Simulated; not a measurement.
Values are calculated unless marked as measured or tabulated.
Valence configurations of Cm III (all share [Rn]). Level of theory: scalar-relativistic Kohn-Sham, LDA (Slater exchange, Perdew-Wang correlation), spin-polarised, spherical densities, point nucleus; open shells are filled with parallel spins first (spin-orbit coupling, left out, can overturn this in heavy ions) (a radial shooting solver on a logarithmic mesh with Libxc functionals). Energies are relative to 5f8; eigenvalues in eV for spin up.

valence      E (eV)  moment (Bohr magnetons)    e(5f)    e(6d)    e(7p)    e(7s)
5f8           0.000                        6  -18.243        -        -        -
5f7.5 7s0.5   0.236                        7  -21.012        -        -  -16.529
5f7 7s1       1.142                        8  -23.910        -        -  -17.528
5f7 6d1       2.215                        8  -22.272  -15.409        -        -
5f7 7p1       7.018                        8  -25.365        -  -12.490        -
5f6 6d1 7s1   9.856                        8  -27.994  -18.016        -  -18.429
5f6 6d2      10.390                        8  -26.259  -16.853        -        -
5f6 7p2      22.640                        8  -32.586        -  -14.241        -
5f5 6d1 7s2  23.078                        6  -34.106  -20.402        -  -19.695
5f5 6d1 7p2  35.444                        8  -36.850  -22.718  -14.674        -

NIST lists [Rn] 5f8 as the ground configuration; this level of theory agrees among the configurations tried. The energies are those of spherical high-spin densities, not of single terms.

Run times: 10 timed runs behind this needed 0.39 to 0.43 s of wall time each (median 0.42 s), on one thread (processor not recorded).
